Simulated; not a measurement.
Effect of the nuclear size on neutral moscovium, [Rn] 5f14 6d10 7s2 7p3. All-electron calculation, Dirac Kohn-Sham, BLYP, spin-unpolarised, spherical densities, finite nucleus; open shells fill j = l - 1/2 first; Fermi nuclear charge, rms radius 6.1 fm. Program: a radial shooting solver on a logarithmic mesh with Libxc functionals. The rms radius is varied about that value; shifts are against it.

| rms radius (fm) | total energy shift (eV) | density at nucleus (e/bohr^3) | 1s1/2 shift (meV) | 2s1/2 shift (meV) | 6s1/2 shift (meV) | 6p1/2 shift (meV) | 7s1/2 shift (meV) | 7p1/2 shift (meV) | 7p3/2 shift (meV) |
|---|---|---|---|---|---|---|---|---|---|
| 5.2003 | -1030 | 5.411e+07 | -359000 | -79600 | -428 | -66.2 | -57.3 | -2.38 | 3.58 |
| 5.5543 | -625 | 5.067e+07 | -218000 | -48400 | -260 | -40.4 | -34.8 | -1.45 | 2.18 |
| 6.1036 | 0 | 4.611e+07 | 0.000 | 0.000 | 0.000 | 0.000 | 0.000 | 0.000 | 0.000 |
| 6.4698 | 417 | 4.35e+07 | 146000 | 32200 | 173 | 27.1 | 23.2 | 0.977 | -1.46 |
| 6.7567 | 744 | 4.166e+07 | 260000 | 57500 | 308 | 48.3 | 41.3 | 1.75 | -2.60 |

Slopes of the eigenvalues against <r^2> in GHz/fm^2, as finite differences over the two radii next to the reference (eigenvalue slopes, not the field-shift constants of lines): 1s1/2 8000000, 2s1/2 1770000, 6s1/2 9510, 6p1/2 1480, 7s1/2 1270, 7p1/2 53.4, 7p3/2 -79.9.

Timing: 5 timed runs behind this took 0.2 to 0.22 s of wall time each (median 0.21 s), on one thread (processor not recorded).
